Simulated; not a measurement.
Dy0.25+, 65.75 electrons, occupied as [Xe] 4f10.75 6s1 (fractional occupations, a model configuration).

Calculated with a radial shooting solver on a logarithmic mesh with Libxc functionals: scalar-relativistic Kohn-Sham, PBE, spin-unpolarised, spherical densities, finite nucleus; Fermi nuclear charge, rms radius 5.2218 fm.

Energy parts (eV):
part                      energy
total                 -330783.69
kinetic                356801.55
electron-nucleus      -809617.06
Hartree                129193.02
exchange-correlation    -7161.20

Orbitals (lengths in bohr, moments of r in powers of bohr):
| orbital | occ. | eigenvalue (eV) | <r> |
|---|---|---|---|
| 1s | 2 | -53648.03 | 0.02112 |
| 2s | 2 | -8931.529 | 0.08978 |
| 2p | 6 | -7925.359 | 0.07945 |
| 3s | 2 | -1985.470 | 0.2345 |
| 3p | 6 | -1676.492 | 0.2334 |
| 3d | 10 | -1279.016 | 0.2121 |
| 4s | 2 | -390.1467 | 0.5301 |
| 4p | 6 | -288.4736 | 0.5619 |
| 4d | 10 | -149.9774 | 0.6106 |
| 5s | 2 | -47.2344 | 1.313 |
| 5p | 6 | -24.1301 | 1.574 |
| 6s | 1 | -4.2330 | 4.251 |
| 4f | 10.75 | -0.6034 | 0.9876 |

The highest occupied level is 4f at -0.603 eV. Summed over all electrons, <r^2> = 67.94 bohr^2, which gives a Langevin (diamagnetic) susceptibility term of -53.8 x 10^-6 cm^3/mol. The electron density at the nucleus is 7.776e+05 e/bohr^3 (large components only).

The run behind this needed 0.76 s (wall time) on one thread (processor not recorded).
